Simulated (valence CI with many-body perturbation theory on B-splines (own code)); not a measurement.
# Which ion has this spectrum?

A relativistic CI+MBPT calculation for an atom or ion with 50 electrons gives these levels (cm⁻¹):

```tsv
J	Parity	E	g
4	even	0.0	0.70
2	even	41965	0.88
5	even	47000	0.92
6	even	73793	1.01
4	even	76174	0.98
1	even	80012	0.19
7	even	85906	1.03
3	even	90749	1.03
2	even	93528	0.72
8	even	93691	1.04
3	even	97700	1.01
2	even	101768	1.46
5	even	115758	1.12
0	even	115864
```

The energies are calculated, and their last digits are not significant.

**Question.** Which is it?
A. Fr37+
B. Bi33+
C. At35+
D. Rn36+

**Answer.** C. At35+, ground level (4f5/2^4) J=4.

The calculation behind this took 3.6 min of wall time on one thread of Intel Xeon at 2.3 GHz. The host was shared with other jobs.
